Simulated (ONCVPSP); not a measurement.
# Building the ONCV potential for vanadium (PBE, non-relativistic).

ONCVPSP 4.0.1 was run on this input:

```
# ATOM AND REFERENCE CONFIGURATION
# atsym  z   nc   nv     iexc    psfile
  V 23.00    4    3        4      upf
#
#   n    l    f
    1    0    2.00
    2    0    2.00
    2    1    6.00
    3    0    2.00
    3    1    6.00
    3    2    3.00
    4    0    2.00
#
# PSEUDOPOTENTIAL AND OPTIMIZATION
# lmax
    2
#
#   l,   rc,      ep,       ncon, nbas, qcut
    0    2.15    0.00    4    7    3.30
    1    1.15    0.00    3    6    9.60
    2    1.25    0.00    4    9   14.00
#
# LOCAL POTENTIAL
# lloc, lpopt,  rc(5),   dvloc0
    4    5    0.95    2.00
#
# VANDERBILT-KLEINMAN-BYLANDER PROJECTORs
# l, nproj, debl
    0    2    1.00
    1    1    2.30
    2    1    2.50
#
# MODEL CORE CHARGE
# icmod, fcfact, rcfact
    2    0.65    0.65
#
# LOG DERIVATIVE ANALYSIS
# epsh1, epsh2, depsh
   -3.00    5.00    0.02
#
# OUTPUT GRID
# rlmax, drl
    6.00    0.01
#
# TEST CONFIGURATIONS
# ncnf
    4
# nvcnf
#   n    l    f
    3
    3    1    6.00
    3    2    3.00
    4    0    1.00
#
    3
    3    1    6.00
    3    2    3.00
    4    0    0.00
#
    3
    3    1    6.00
    3    2    2.00
    4    0    0.00
#
    3
    3    1    6.00
    3    2    4.00
    4    0    1.00
#
```

Command:

```bash
oncvpspnr.x < V.dat > V.out
```

The program printed (shortened: citation, most of the input echo, consistency checks and plot data are left out):

```
ONCVPSP  (Optimized Norm-Conservinng Vanderbilt PSeudopotential)
scalar-relativistic version 4.0.1

#   n    l    f        energy (Ha)
    1    0    2.00    -1.9571334E+02
    2    0    2.00    -2.1871139E+01
    2    1    6.00    -1.8447586E+01
    3    0    2.00    -2.5415552E+00
    3    1    6.00    -1.6133043E+00
    3    2    3.00    -1.9646767E-01
    4    0    2.00    -1.7079042E-01

Reference configufation results
  iterations    25
  all-electron total energy (Ha)   -9.43581554D+02

Begin loop to  construct optimized pseudo wave functions
and semi-local pseudopoentials for all angular momenta

   Wellstate for l =  0  n =  5
     eigenvalue =   0.8292
     asymptotic potential =   1.3292
     half-point radius =  4.2483

Calculating optimized projector #   1

 for l=   0

    Fraction of norm inside rc  0.149849
    Optimizing pswf for qcut=   3.31 a_B^-1,  ecut=   5.47 Ha

optimize: ERROR ps0norm > uunorm, code will stop
```

oncvpspnr.x prints “scalar-relativistic version” in its banner although the run is non-relativistic.

The run stopped because the continuity conditions at rc already need more norm inside rc than the all-electron wave has, so norm conservation cannot be met.

The run took about 0.48 s on one core of a shared server CPU.
